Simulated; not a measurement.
Values are calculated unless marked as measured or tabulated.
Hs29+, configuration [Kr] 4d10 4f14 5s2 5p(1/2: 2, 3/2: 3) 5d10 5f(5/2: 2, 7/2: 0) (not the ground configuration). Level of theory: Dirac Kohn-Sham, relativistic LDA (MacDonald-Vosko exchange, VWN5 correlation), spin-unpolarised, spherical densities, finite nucleus; Fermi nuclear charge, rms radius 5.97 fm (estimated from 0.836 A^(1/3) + 0.57 fm) (a radial shooting solver on a logarithmic mesh with Libxc functionals).

Unscreened Slater integrals over Kohn-Sham orbitals (eV). Large and small components are both included. Empty in this configuration: 5f7/2.

\begin{tabular}{lr}
integral & value \\ \hline
F0(5f5/2,5f5/2) & 39.030 \\
F2(5f5/2,5f5/2) & 20.273 \\
F4(5f5/2,5f5/2) & 13.833 \\
F0(5f5/2,5d5/2) & 40.071 \\
F2(5f5/2,5d5/2) & 20.854 \\
F4(5f5/2,5d5/2) & 14.267 \\
G1(5f5/2,5d5/2) & 25.718 \\
G3(5f5/2,5d5/2) & 16.588 \\
G5(5f5/2,5d5/2) & 12.145 \\
F0(5f5/2,5d3/2) & 40.645 \\
F2(5f5/2,5d3/2) & 21.047 \\
G1(5f5/2,5d3/2) & 26.120 \\
G3(5f5/2,5d3/2) & 16.749 \\
F0(5f5/2,5p3/2) & 41.265 \\
F2(5f5/2,5p3/2) & 21.362 \\
G2(5f5/2,5p3/2) & 20.166 \\
G4(5f5/2,5p3/2) & 14.117 \\
F0(5f5/2,5f7/2) & 38.782 \\
F2(5f5/2,5f7/2) & 20.153 \\
F4(5f5/2,5f7/2) & 13.752 \\
G2(5f5/2,5f7/2) & 20.080 \\
G4(5f5/2,5f7/2) & 13.710 \\
G6(5f5/2,5f7/2) & 10.347 \\
F0(5d5/2,5d5/2) & 41.286 \\
F2(5d5/2,5d5/2) & 21.818 \\
F4(5d5/2,5d5/2) & 15.096 \\
F0(5d5/2,5d3/2) & 41.919 \\
F2(5d5/2,5d3/2) & 22.095 \\
G2(5d5/2,5d3/2) & 21.953 \\
G4(5d5/2,5d3/2) & 15.195 \\
F0(5d5/2,5p3/2) & 42.600 \\
F2(5d5/2,5p3/2) & 22.523 \\
G1(5d5/2,5p3/2) & 28.551 \\
G3(5d5/2,5p3/2) & 18.221 \\
F0(5d5/2,5f7/2) & 39.800 \\
F2(5d5/2,5f7/2) & 20.701 \\
F4(5d5/2,5f7/2) & 14.158 \\
G1(5d5/2,5f7/2) & 25.622 \\
G3(5d5/2,5f7/2) & 16.499 \\
G5(5d5/2,5f7/2) & 12.075 \\
F0(5d3/2,5d3/2) & 42.599 \\
F2(5d3/2,5d3/2) & 22.464 \\
F0(5d3/2,5p3/2) & 43.320 \\
F2(5d3/2,5p3/2) & 22.966 \\
G1(5d3/2,5p3/2) & 29.134 \\
G3(5d3/2,5p3/2) & 18.642 \\
F0(5d3/2,5f7/2) & 40.357 \\
F2(5d3/2,5f7/2) & 20.862 \\
G3(5d3/2,5f7/2) & 16.533 \\
G5(5d3/2,5f7/2) & 12.080 \\
F0(5p3/2,5p3/2) & 44.110 \\
F2(5p3/2,5p3/2) & 23.628 \\
F0(5p3/2,5f7/2) & 40.961 \\
F2(5p3/2,5f7/2) & 21.145 \\
G2(5p3/2,5f7/2) & 19.930 \\
G4(5p3/2,5f7/2) & 13.939 \\
F0(5f7/2,5f7/2) & 38.541 \\
F2(5f7/2,5f7/2) & 20.047 \\
F4(5f7/2,5f7/2) & 13.685 \\
F6(5f7/2,5f7/2) & 10.330 \\
\end{tabular}

Timing: the run behind this took 0.17 s on one thread (processor not recorded).
